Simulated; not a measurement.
Th3+, configuration [Rn] 7s1 (not the ground configuration). Method: scalar-relativistic Kohn-Sham, PBEsol, spin-polarised, spherical densities, point nucleus; open shells are filled with parallel spins first (spin-orbit coupling, left out, can overturn this in heavy ions); computed with a radial shooting solver on a logarithmic mesh with Libxc functionals.

Normalised radial functions P(r) = r R(r), r in bohr:

| r | 5d up | 6s up | 6d up |
|---|---|---|---|
| 0.001041 | 0.0000 | 0.0640 | 0.0000 |
| 0.001423 | 0.0001 | 0.0775 | 0.0000 |
| 0.001944 | 0.0001 | 0.0922 | 0.0000 |
| 0.002655 | 0.0003 | 0.1071 | 0.0001 |
| 0.003628 | 0.0007 | 0.1199 | 0.0002 |
| 0.004916 | 0.0015 | 0.1270 | 0.0005 |
| 0.006716 | 0.0034 | 0.1233 | 0.0012 |
| 0.009176 | 0.0077 | 0.1017 | 0.0027 |
| 0.01254 | 0.0168 | 0.0552 | 0.0058 |
| 0.01713 | 0.0356 | -0.0183 | 0.0124 |
| 0.0234 | 0.0724 | -0.1078 | 0.0251 |
| 0.03196 | 0.1381 | -0.1797 | 0.0479 |
| 0.04367 | 0.2408 | -0.1783 | 0.0835 |
| 0.05965 | 0.3682 | -0.0574 | 0.1274 |
| 0.0815 | 0.4604 | 0.1487 | 0.1588 |
| 0.1113 | 0.3996 | 0.2705 | 0.1365 |
| 0.1521 | 0.0821 | 0.1112 | 0.0249 |
| 0.2061 | -0.3899 | -0.2411 | -0.1382 |
| 0.2816 | -0.6659 | -0.3564 | -0.2260 |
| 0.3847 | -0.3398 | 0.0644 | -0.0957 |
| 0.5256 | 0.4737 | 0.5307 | 0.1926 |
| 0.7181 | 1.1261 | 0.2974 | 0.3581 |
| 0.981 | 1.1230 | -0.4987 | 0.1710 |
| 1.34 | 0.6606 | -0.9794 | -0.2730 |
| 1.831 | 0.2349 | -0.7779 | -0.6464 |
| 2.501 | 0.0466 | -0.3304 | -0.7019 |
| 3.417 | 0.0044 | -0.0729 | -0.4728 |
| 4.668 | 0.0002 | -0.0071 | -0.1888 |
| 6.378 | 0.0000 | -0.0002 | -0.0397 |
| 8.713 | 0.0000 | 0.0000 | -0.0035 |

5d up: eigenvalue -115.41 eV, 2 radial nodes at r = 0.161, 0.443 bohr, <r> = 0.928 bohr, 90 % of the charge inside 1.35 bohr. 6s up: eigenvalue -70.094 eV, 5 radial nodes at r = 0.0160, 0.0654, 0.168, 0.372, 0.814 bohr, <r> = 1.52 bohr, 90 % of the charge inside 2.15 bohr. 6d up (empty): eigenvalue -24.378 eV, 3 radial nodes at r = 0.160, 0.430, 1.12 bohr, <r> = 2.55 bohr, 90 % of the charge inside 3.71 bohr.

Timing: the run behind this took 0.38 s of wall time on one thread (processor not recorded).
